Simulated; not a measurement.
One change: `CBCC` becomes `C[CH2][GaH][CH3]`.

PBE0-D4/def2-TZVP geometries, multiplicity 1. Each molecule was computed in one conformer, which needn't be the lowest.

Scalar relativity is left out up to krypton.

```json
{"property": "LUMO energy (B3LYP/def2-TZVPP) / eV", "`CBCC`": "-0.82"}
{"property": "zero-point energy (PBE0-D4/def2-TZVP) / kJ/mol", "`CBCC`": "297.4"}
{"property": "LUMO energy (ωB97M-V/def2-TZVPP) / eV", "`CBCC`": "1.34"}
{"property": "HOMO energy (PBE0/def2-TZVPP) / eV", "`CBCC`": "-8.38"}
{"property": "HOMO–LUMO gap (B3LYP/def2-TZVPP) / eV", "`CBCC`": "7.38"}
{"property": "LUMO energy (PBE0/def2-TZVPP) / eV", "`CBCC`": "-0.59"}
```

Task: Give the same properties after the change, and the shifts. (An estimate is asked.)

Result: the program gave:
```csv
property,`C[CH2][GaH][CH3]`,shift
LUMO energy (B3LYP/def2-TZVPP) / eV,-1.24,-0.42
zero-point energy (PBE0-D4/def2-TZVP) / kJ/mol,279.4,-18.0
LUMO energy (ωB97M-V/def2-TZVPP) / eV,0.69,-0.65
HOMO energy (PBE0/def2-TZVPP) / eV,-7.24,1.14
HOMO–LUMO gap (B3LYP/def2-TZVPP) / eV,5.80,-1.58
LUMO energy (PBE0/def2-TZVPP) / eV,-0.94,-0.35
```

With PBE0 the HOMO rises by 1.14 eV and the LUMO falls by 0.35 eV, so the gap narrows by about 1.49 eV. PBE moves the HOMO by 0.96 eV and ωB97M-V by 1.26 eV.

B3LYP here is the variant with VWN-RPA as its local correlation; programs differ in this.

Positive LUMOs are unbound, so they and the gaps depend on the basis.

Wall times of runs on species here (13 atoms): PBE0-D4/def2-TZVPP single point (2 runs), 2.8 to 3.1 s each; B97M-V/def2-TZVPP single point (2 runs), 8 to 8.5 s each; wB97M-V/def2-TZVPP single point (2 runs), 11 s each; PBE0-D4/def2-TZVP relaxation (2 runs), 35 to 42 s each; PBE0-D4/def2-TZVP vibrational analysis (2 runs), 2.6 to 2.7 min each. They ran on 2 to 4 threads (processor not recorded). The program was a development build.
